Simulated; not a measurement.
Species: the neon ion Ne3+. Configuration: [He] 2s2 2p3.

All-electron calculation, non-relativistic Kohn-Sham, PBE, spin-unpolarised, spherical densities, point nucleus. Program: a radial shooting solver on a logarithmic mesh with Libxc functionals.

Energy parts (hartree):
| part | energy |
|---|---|
| total | -123.97110 |
| kinetic | 123.76949 |
| electron-nucleus | -280.72486 |
| Hartree | 43.30160 |
| exchange-correlation | -10.31733 |

Orbitals (lengths in bohr, moments of r in powers of bohr; r(max) is where P^2 peaks; r(90%) holds 90 % of the orbital's charge):
orbital  occ.  eigenvalue (hartree)     <r^4>  r(90%)  r(max)
1s          2             -33.56688  0.002945   0.283  0.1028
2s          2              -3.79141     1.024    1.25  0.6464
2p          3              -2.96006     1.069    1.25  0.5605

The highest occupied level is 2p at -80.547 eV. Virial ratio -V/T = 2.00163. The density falls to 0.001 e/bohr^3 at r = 2.18 bohr. For comparison, the ionisation energy in NIST's Atomic Spectra Database is 97.190 eV (semi-empirical). In exact Kohn-Sham theory the highest level is minus the ionisation energy, but local and semilocal functionals leave it too shallow, through self-interaction and a potential that decays too fast; potentials with the right tail come closer.

Beside tabulated values, note that spin-unpolarised runs miss the spin-polarisation part of the exchange energy of open shells.

Run time: the calculation behind this took 0.02 s on one thread (processor not recorded).
